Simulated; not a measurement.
This geometry of CH6BN + FH (11 atoms, charge 0, multiplicity 1) is a first-order saddle point.

Method: RKS B3LYP-D4/6-31G*.

```xyz
11
Properties=species:S:1:pos:R:3
B -0.016 0.127 0.161
N 0.046 0.056 1.681
H -0.708 -0.420 2.165
H 0.942 -0.163 2.106
C 1.342 0.012 -0.630
H 1.591 -1.050 -0.778
H 1.279 0.462 -1.627
H 2.190 0.476 -0.108
H -1.057 -0.231 -0.307
F -0.297 1.926 0.418
H -0.183 1.403 1.362
```

(1) Which two structures does it join? (They come from a converged band through this point; their orientation in space is the band's.)

(2) How far does it lie above each of them?

Answers

(1) Bonds broken: F10–H11. Bonds formed: B1–F10, N2–H11. CH6BN + FH becomes CH7BFN.

First end point:

```xyz
11
Properties=species:S:1:pos:R:3
B 0.076 -0.284 0.215
N 0.075 -0.109 1.621
H -0.722 -0.349 2.198
H 0.934 -0.013 2.153
C 1.386 -0.103 -0.629
H 1.573 -0.993 -1.245
H 1.259 0.731 -1.332
H 2.288 0.095 -0.035
H -0.976 -0.556 -0.286
F -0.453 2.476 0.627
H -0.312 1.702 1.157
```

Last end point:

```xyz
11
Properties=species:S:1:pos:R:3
B -0.006 0.613 0.010
N -0.027 0.167 1.658
H -0.141 -0.838 1.786
H 0.838 0.456 2.119
C 1.326 -0.033 -0.609
H 1.344 -1.132 -0.553
H 1.406 0.222 -1.673
H 2.247 0.338 -0.130
H -1.062 0.156 -0.390
F 0.004 2.010 0.101
H -0.801 0.642 2.124
```

(2) 0.38 eV above the first and 1.38 eV above the second. This is the barrier of this one path; another mechanism may lie lower. The orbitals stay closed-shell, which can raise the energy where a bond breaks towards radicals; this wasn't checked here.

The run took 3 min on 1 thread of Arm Neoverse V2 (shared host), peak memory 0.16 GiB.
